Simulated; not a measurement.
Species: Rn2+. Configuration: [Xe] 4f14 5d10 6s1 6p5 (not the ground configuration). Method: scalar-relativistic Kohn-Sham, SCAN, spin-polarised, spherical densities, finite nucleus; open shells are filled with parallel spins first (spin-orbit coupling, left out, can overturn this in heavy ions); meta-GGA in the generalised Kohn-Sham scheme; Fermi nuclear charge, rms radius 5.6915 fm; computed with a radial shooting solver on a logarithmic mesh with Libxc functionals.

X-ray form factor f0, the Fourier transform of the density (f0(0) = 84):

sin(theta)/lambda (1/angstrom)  f0 (electrons)
0.05                                    82.976
0.1                                     80.204
0.15                                    76.389
0.2                                     72.234
0.25                                    68.186
0.3                                     64.413
0.4                                     57.666
0.5                                     51.760
0.6                                     46.618
0.8                                     38.464
1                                       32.335
1.25                                    26.285
1.5                                     21.629
2                                       16.051

Time and hardware: the run behind this needed 0.33 s of wall time on one thread (processor not recorded).
